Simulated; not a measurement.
# Reading a saddle point

A first-order saddle point of C$_{2}$H$_{8}$AlFO, closed shell, PBE0-D4/def2-TZVP, with one imaginary mode of 1211i cm⁻¹:

| atom | x (Å) | y (Å) | z (Å) |
| --- | --- | --- | --- |
| Al1 | -0.6171 | -0.1811 | 0.0929 |
| C2 | 1.3489 | -0.2732 | 0.8538 |
| C3 | -0.7263 | -0.2144 | -1.8398 |
| F4 | -1.6037 | -1.1672 | 1.0032 |
| H5 | 0.4205 | 0.8464 | 1.1374 |
| O6 | -0.5813 | 1.4707 | 0.9466 |
| H7 | 2.0522 | -0.0479 | 0.0498 |
| H8 | 1.8239 | 0.0187 | 1.7973 |
| H9 | 1.2589 | -1.3653 | 0.9396 |
| H10 | -0.1163 | 0.5708 | -2.2946 |
| H11 | -1.7565 | -0.0709 | -2.1786 |
| H12 | -0.3872 | -1.1720 | -2.2456 |
| H13 | -1.1159 | 1.5854 | 1.7381 |

Computed with an electronic-structure code (basis: def2-TZVPP and def2-QZVPP); correlated methods freeze the cores. Extrapolation: Hartree–Fock as exp(−7.88 √X), correlation as X^−2.97.

(1) Which contacts change along the imaginary mode, and what lies on either side? (A judgement: the text doesn't fix the answer.)

(2) Which side is lower, and how far does the saddle lie above each? (To be estimated.)

The T1 diagnostic stays at or below 0.012.

Results:

(1) Computed: The step is C₂H₆AlF ([CH3][Al]([CH3])[F]) + H₂O → CH₄AlFO ([CH3][Al]([OH])[F]) + CH₄, with the molecules in contact on both sides. Shortening one way: Al1–O6, C2–H5; lengthening the same way: Al1–C2, H5–O6.
| pair | one side (Å) | saddle (Å) | other side (Å) |
| --- | --- | --- | --- |
| Al1–O6 | 2.02 | 1.86 | 1.69 |
| C2–H5 | 2.96 | 1.48 | 1.09 |
| Al1–C2 | 1.96 | 2.11 | 2.96 |
| H5–O6 | 0.96 | 1.20 | 2.71 |

(2) The calculation gives: The side with Al1–O6, C2–H5 short is lower by 0.717 eV; the saddle lies 1.555 eV above it and 0.838 eV above the other (CCSD(T) at an estimated basis limit (MP2 extrapolated from triple and quadruple zeta, plus CCSD(T) − MP2 in triple zeta); electronic energies).

The step is the kind of ligand exchange by which a precursor binds to a hydroxyl group, or is hydrolysed, in atomic layer deposition of oxides.

Labels in which every atom is bracketed show which atoms are joined, not bond orders.

For scale, one of the runs: CCSD(T)/def2-TZVPP, 278 basis functions, launched by `dft run in.yaml --threads 8 --pin off --events-out ev --progress --plain --max-ram 19148MiB`. Time: 2.7 min of wall clock on 8 CPU threads of an Arm Neoverse V1; the host was shared. Peak host memory: 8 GiB.
